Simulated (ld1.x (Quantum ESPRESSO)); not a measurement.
**Eu: PAW pseudisation with PBE, non-relativistic reference atom.**

Eu (Z = 63), PAW, made with ld1.x (Quantum ESPRESSO) 7.5 (PBE, non-relativistic). Core [Kr] 4d10, reference 4f6.5 5s2 5p6 5d0.5 6s2 6p0. Waves: 5s (bound): rcut 2.05, rcutus 2.40 bohr; 6s (bound): rcut 2.05, rcutus 2.40 bohr; 5p (bound): rcut 2.15, rcutus 2.70 bohr; 6p (bound, empty): rcut 2.15, rcutus 2.70 bohr; 5d (bound): rcut 2.20, rcutus 2.95 bohr; 5d channel at 3.85 Ry: rcut 2.20, rcutus 2.95 bohr; 4f (bound): rcut 1.20, rcutus 1.60 bohr; 4f channel at -0.3 Ry: rcut 1.20, rcutus 1.60 bohr. Local part: all-electron potential smoothed inside 1.30 bohr (lloc = -1). Core correction: a·sin(br)/r model core, default radius (core density twice the valence density). Augmentation charge: BESSEL, radius 1.40 bohr.

All-electron outer shells of the reference configuration (PBE, non-relativistic, ld1.x):

| shell | level (eV) | outermost node (bohr) | outermost maximum (bohr) |
| --- | --- | --- | --- |
| 4p | -249.95 | 0.30 | 0.57 |
| 4d | -140.75 | 0.27 | 0.57 |
| 5s | -40.96 | 0.71 | 1.31 |
| 5p | -24.60 | 0.74 | 1.43 |
| 4f | -9.26 | – | 0.57 |
| 6s | -3.60 | 1.76 | 3.79 |
| 5d | -2.81 | 0.81 | 2.00 |
| 6p | -1.41 | 2.03 | 4.80 |

What the tests gave:

| Property | Result |
| --- | --- |
| Ghost test | ghost state, extra bound levels that the all-electron valence spectrum of the same l lacks: s at -96.0 eV (p not tested); a true bound ghost makes a file unfit for plane-wave use (spherical-Bessel basis up to 400 Ry, 20 bohr box) |
| Configuration tests | test run stopped at test 1 of 7 (negative rho) |
| Lowest eigenvalue of the overlap operator | -0.37 (p channel); it is negative, so in a basis up to 400 Ry S is not positive definite and the file is unfit for use |

Note: ghost state, extra bound levels that the all-electron valence spectrum of the same l lacks: s at -96.0 eV (p not tested). A true bound ghost makes a file unfit for plane-wave use. Its overlap operator is not positive definite in a basis up to 400 Ry (lowest eigenvalue p -0.37), so the file is unfit for use: the generalised eigenproblem breaks down once the basis is large enough, and its test numbers describe a broken file.

Generation and tests took about 0.98 s on one core of a shared server CPU.
